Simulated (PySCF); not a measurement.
## Finite-field polarisability of Xe(2+) (xenon, charge +2)

[Kr] 4d10 5s2 5p4, high-spin 3P determinant. Calculation: PySCF 2.14, in def2-TZVPPD with the def2 core potential (28 electrons) (7s6p4d2f, 59 functions); scalar relativity through the core potential. Frozen: 4s2 4p6 4d10. Energy changes in a uniform field (μhartree):

```json
{"axis": "x", "F (au)": "0.004", "HF": "-102.040", "MP2": "-100.948", "CCSD": "-100.605", "CCSD(T)": "-100.528"}
{"axis": "x", "F (au)": "0.008", "HF": "-408.179", "MP2": "-403.815", "CCSD": "-402.444", "CCSD(T)": "-402.134"}
{"axis": "y", "F (au)": "0.004", "HF": "-102.195", "MP2": "-101.692", "CCSD": "-101.254", "CCSD(T)": "-101.270"}
{"axis": "y", "F (au)": "0.008", "HF": "-408.834", "MP2": "-406.825", "CCSD": "-405.070", "CCSD(T)": "-405.137"}
```

By symmetry the remaining axis equals x.

(1) Derive α along x at CCSD(T) from the two fields.

(2) And the mean polarisability at each level?

## Answers

(1) With ΔE = −αF²/2 − γF⁴/24, α = −(16 ΔE(F) − ΔE(2F))/(6F²) = 12.57 bohr³.

(2) The components xx, yy, zz at CCSD(T) are 12.57, 12.66, 12.57, the third axis being equal by symmetry to one of the two computed. Means: HF 12.76, MP2 12.65, CCSD 12.60, CCSD(T) 12.60 bohr³.
